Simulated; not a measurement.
The numbers below are computed, except where a source is named.
Species: the seaborgium ion Sg3+. Configuration: [Rn] 5f14 6d3.

Level of theory: scalar-relativistic Kohn-Sham, LDA (Slater exchange, VWN5 correlation), spin-unpolarised, spherical densities, point nucleus (a radial shooting solver on a logarithmic mesh with Libxc functionals).

Energy parts (eV):
total: -1102411.52
kinetic: 1411107.58
electron-nucleus: -2893794.94
Hartree: 396475.45
exchange-correlation: -16199.61

Orbitals (lengths in bohr, moments of r in powers of bohr; <r^-3> diverges for s and p1/2; r(90%) holds 90 % of the orbital's charge):
orbital,occ.,eigenvalue (eV),<r^-3>,r(90%),<r^4>
1s,2,-166441.1,-,0.0204,8.675e-08
2s,2,-33016.41,-,0.0716,0.00001098
2p,6,-25621.20,89350,0.0734,0.00001217
3s,2,-8720.680,-,0.174,0.0003890
3p,6,-6733.510,22960,0.189,0.0005387
3d,10,-5407.058,2178,0.179,0.0004274
4s,2,-2425.496,-,0.361,0.007385
4p,6,-1782.168,6494,0.403,0.01142
4d,10,-1277.052,575.8,0.425,0.01391
4f,14,-786.1901,134.5,0.422,0.01325
5s,2,-610.5105,-,0.710,0.1125
5p,6,-399.9051,1776,0.821,0.2007
5d,10,-221.2456,135.1,0.957,0.3664
6s,2,-119.6740,-,1.52,2.363
6p,6,-68.3417,300.7,1.95,6.265
5f,14,-57.8925,19.84,1.33,1.414
7s,0,-30.3335,-,3.58,71.51
6d,3,-29.4857,12.28,2.93,31.26
7p,0,-20.2419,47.97,4.63,199.3
7d,0,-11.5724,2.560,6.76,901.7
6f,0,-10.1159,0.4007,6.31,656.2

The highest occupied level is 6d at -29.486 eV. The configuration is held as typed, so some empty levels lie below it. For comparison, the ionisation energy in NIST's Atomic Spectra Database is 35.5 eV (semi-empirical). In exact Kohn-Sham theory the highest level is minus the ionisation energy, but local and semilocal functionals leave it too shallow, through self-interaction and a potential that decays too fast; potentials with the right tail come closer. The density falls to 0.001 e/bohr^3 at r = 3.63 bohr. Summed over all electrons, <r^2> = 51.55 bohr^2, which gives a Langevin (diamagnetic) susceptibility term of -40.8 x 10^-6 cm^3/mol.

Run on one thread of a shared host, so times are rough (Arm Neoverse N1): 0.29 s of CPU time, 0.29 s wall, 15 iterations on 2585 mesh points.

Beside tabulated values, note that spin-unpolarised runs miss the spin-polarisation part of the exchange energy of open shells, and scalar-relativistic runs lack spin-orbit coupling.
